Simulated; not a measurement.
A set of 12 reactions (ligand exchange), with CCSD(T)/CBS values in kJ/mol:

| reaction | ΔE |
| --- | --- |
| `NBF` + `C[SeH]` → `C[Se]BF` + NH₃ | 55.4 |
| `[F][Ge]([F])([F])[SiH3]` + HCl → `[F][Ge]([F])([SiH3])[Cl]` + H–F | -8.7 |
| `O[SiH](F)[SiH2]I` + HCl → `Cl[SiH2]I` + `O[SiH2]F` | -96.8 |
| `C[O][In]([F])[SH]` + NH₃ → `C[O][In]([NH2])[F]` + H₂S | 79.5 |
| `N[SiH](Cl)Br` + `[NH2][GeH2][OH]` → `[NH2][GeH2][O][SiH](N)Cl` + HBr | -44.8 |
| `[CH3][AlH][GeH3]` + H₂Te → `[GeH3][TeH]` + `[CH3][AlH2]` | -32.9 |
| `N[SiH](F)[SeH]` + `CBO` → `CBO[SiH](N)F` + H₂Se | -46.2 |
| `N[SiH](N)[GeH3]` + H₂S → `N[SiH](N)S` + GeH₄ | -63.6 |
| `BCSBO` + `C=CN[SiH3]` → `BN([SiH3])C=C` + `CSBO` | -106.2 |
| `N[SiH]1[SiH2]S1` + H–F → `F[SiH]1[SiH2]S1` + NH₃ | -70.5 |
| `C=C([SiH3])[SiH2]O` + `[NH2][AlH2]` → `[AlH2][NH][SiH3]` + `C=C[SiH2]O` | -47.2 |
| `[OH][AlH][CH2]F` + NH₃ → `[NH2][AlH][OH]` + `CF` | -116.7 |

Calculated with an electronic-structure code (gas phase, PBE0-D4/def2-TZVP geometries, no zero-point term in ΔE). CCSD(T)/CBS adds triple-zeta CCSD(T) − MP2 to the extrapolated MP2 energy (def2 sets, frozen cores). This one scheme is used for every species. DFT in def2-TZVPP. B3LYP here is the variant with VWN-RPA as its local correlation; programs differ in this. def2 core potentials past Kr. For Br, Ge, I, In, Se, Te outer-core shells are correlated without core-valence functions, which leaves a few kJ/mol of doubt a bond. Scalar relativity is left out up to krypton. One conformer a species, not always the lowest. Close contacts that the SMILES don't draw, and that count in the energies: S···B 2.14 Å in `BCSBO`.

Q: Give the mean, mean absolute and largest difference (level minus CCSD(T)/CBS, kJ/mol) for: PBE-D4, r2SCAN-D4, B3LYP-D4, ωB97X-V, B2PLYP, r2SCAN, PBE0, HF/def2-TZVPP, MP2/def2-TZVPP, SCS-MP2/def2-TZVPP, SCS-MP2/def2-QZVPP, HF/CBS(def2), MP2/CBS(def2), CCSD/CBS(def2). (An estimate is asked.)

A: The calculation gave: 
```tsv
level	mean	mean absolute	largest
PBE-D4	7.7	8.3	18.6
r2SCAN-D4	2.3	3.7	12.1
B3LYP-D4	0.6	3.4	8.1
ωB97X-V	0.8	2.6	7.2
B2PLYP	-0.9	3.6	7.8
r2SCAN	2.3	3.9	12.3
PBE0	5.3	5.4	11.8
HF/def2-TZVPP	-7.4	14.3	-23.4
MP2/def2-TZVPP	-2.0	3.2	-9.2
SCS-MP2/def2-TZVPP	-3.2	4.9	-10.6
SCS-MP2/def2-QZVPP	-3.3	4.5	-12.0
HF/CBS(def2)	-8.0	15.3	-23.6
MP2/CBS(def2)	-1.6	5.1	-11.0
CCSD/CBS(def2)	-0.8	1.8	-4.1
```

The largest T1 diagnostic in the set is 0.016, for `C[O][In]([F])[SH]` (customary mark 0.02).

CCSD(T)/CBS is a level of theory with its own doubt, and the functionals carry their triple-zeta basis error, so these figures describe this set and don't rank the functionals.

Wall-clock times of runs on species here (2 to 13 atoms): PBE-D4/def2-TZVPP single point (42 runs), 0.2 to 6.5 s each on 2 to 4 threads, plus one NVIDIA H100 GPU for 3 of the runs; r2SCAN-D4/def2-TZVPP single point (42 runs), 0.45 to 10 s each on 2 to 4 threads, plus one NVIDIA H100 GPU for 3 of the runs; MP2/def2-QZVPP single point (28 runs), 3.9 to 40 s each on 2 to 4 threads, plus one NVIDIA H100 GPU for 4 of the runs; PBE0-D4/def2-TZVP vibrational analysis (37 runs), 1.2 s to 6.1 min each on 2 to 4 threads, plus one NVIDIA H100 GPU for 3 of the runs. They ran on various AMD EPYC, Arm Neoverse and Intel Xeon processors (where recorded). Some hosts and some GPUs were shared, so the times are rough. The program was a development build.
